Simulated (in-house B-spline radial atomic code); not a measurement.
## RPA and G0W0 on CAM-B3LYP: At-

Configuration [Xe] 4f14 5d10 6s2 6p6, mean-field start CAM-B3LYP. Computed with an all-electron radial atomic-structure program (B-spline basis): all electrons, scalar-relativistic (spin-free one-electron X2C), finite nucleus, each spin shell either full or empty, empty states to l = 9 with an (l + 1/2)⁻⁴ tail; G0W0 by contour deformation at full frequency.

The anion's configuration is assumed.

Without the two-electron picture change, the correlation of inner shells comes somewhat too large for so heavy an element.

Spin-orbit coupling, left out, splits p levels strongly here.

Command:
```bash
python run_gw.py task.json out
```
Settings (radii: box in bohr, nucleus in fm):
```
Z                        85
electrons                86
configuration            [Xe] 4f14 5d10 6s2 6p6
hamiltonian              x2c
method                   camb3lyp
lmax                     9
rms_radius               5.53912
spin_polarised           False
box_radius               60
intervals                73
```

Run time, properties included: 14 s on 1 thread of Arm Neoverse N1, with other jobs on the host.

Energies (hartree):

```json
{"term": "mean-field total", "value": "-22875.15899"}
{"term": "Hartree-Fock functional on these orbitals", "value": "-22867.43859"}
{"term": "direct second order", "value": "-8.4613"}
{"term": "second-order exchange", "value": "2.0843"}
{"term": "SOSEX correction", "value": "1.9704"}
```

Problem. What is the RPA correlation energy, and what remains with SOSEX?

Solution. RPA gives -7.4732 hartree (-2.36 eV per electron); RPA + SOSEX gives -5.5028, and the second-order doubles -6.377 hartree (no singles). RPA lacks exchange-type terms and so overcorrelates at short range.

Quasi-particle levels (eV):

```
level  occupied  mean field  Σx - vxc  Σc  QP weight  G0W0
   6p       yes      -2.139     -0.95   ?          ?     ?
```

G0W0 = mean field + (Σx - vxc) + Σc, with Σc (partial-wave tail included) taken at the quasi-particle energy. Only the outer levels were computed. Levels of low weight are left out.

Problem. Where does G0W0 put 6p?

Solution. At -3.399 eV, with Σc = -0.31 eV and a quasi-particle weight of 0.872.
